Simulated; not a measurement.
Reactions of C2H8B2 (`BCBC`).

Program: an electronic-structure code. Geometries: PBE0-D4/def2-TZVP. ΔE: electronic, gas phase. CCSD(T)/CBS is the MP2 limit (def2-TZVPP, def2-QZVPP) plus CCSD(T) − MP2 in def2-TZVPP, frozen cores. This one scheme is used for every species. Double bonds are as drawn, so ΔE can hold a change between cis and trans. Functionals use def2-TZVPP. def2 core potentials past Kr. For Ge, I, Sn outer-core shells are correlated without core-valence functions, which leaves a few kJ/mol of doubt a bond. Scalar relativity is left out up to krypton. Each species was taken in one conformer, which may not be the lowest. Close contacts that the SMILES don't draw, and that count in the energies: I···B 2.50 Å in `BCI`.

```
                                                        reaction  MP2/CBS(def2) (kJ/mol)  B2PLYP (kJ/mol)  ωB97M-V (kJ/mol)  CCSD(T)/CBS(def2) (kJ/mol)
                   `BCBC` + `CN[SiH2]F` → `BN(C)[SiH2]F` + `CBC`                    -120             -121              -119                        -120
                 `BCBC` + `CO[SiH](F)S` → `BCB` + `CO[SiH](F)SC`                      59               61                63                          60
`BCBC` + `[Cl][GeH2][GeH3]` → `C[BH][GeH2][Cl]` + `B[CH2][GeH3]`                      44               49                50                          44
     `BCBC` + `F[SiH2][S][AlH2]` → `BCB(C)F` + `[AlH2][S][SiH3]`                      -7              -15               -17                         -12
           `BCBC` + `[SiH3]N[SiH3]` → `CBN([SiH3])[SiH3]` + `BC`                    -100              -98               -98                         -99
                     `BCBC` + `C=C1C=C1O` → `CBCBO` + `C=C1C=C1`                    -203             -196              -196                        -201
                                 `BCBC` + `COC` → `CBCOC` + `BC`                      15               11                10                          13
      `BCBC` + `C[O][SnH2][SH]` → `C[O][SnH]([CH3])[SH]` + `BCB`                      -1               10                12                           4
                   `BCBC` + `O/C=C(/F)I` → `CB/C(F)=C\O` + `BCI`                     -47              -49               -45                         -48
                               `BCBC` + `CNBN` → `BNBNC` + `CBC`                    -103             -105              -103                        -104
```

Largest T1 diagnostic: 0.013, for `C=C1C=C1O`.

Wall-clock times of runs on species here (7 to 15 atoms): PBE0-D4/def2-TZVPP single point (28 runs), 1.1 to 9.5 s each on 2 to 4 threads, plus one NVIDIA H100 GPU for 3 of the runs; wB97M-V/def2-TZVPP single point (28 runs), 3.5 to 17 s each on 2 to 4 threads, plus one NVIDIA H100 GPU for 3 of the runs; PBE0-D4/def2-TZVP relaxation (28 runs), 6 to 87 s each on 2 to 4 threads, plus one NVIDIA H100 GPU for 4 of the runs; PBE0-D4/def2-TZVP vibrational analysis (19 runs), 36 s to 3.5 min each on 2 to 4 threads, plus one NVIDIA H100 GPU for one of the runs. They ran on various AMD EPYC, Arm Neoverse and Intel Xeon processors (where recorded). Some hosts and some GPUs were shared with other jobs. The program was a development build.
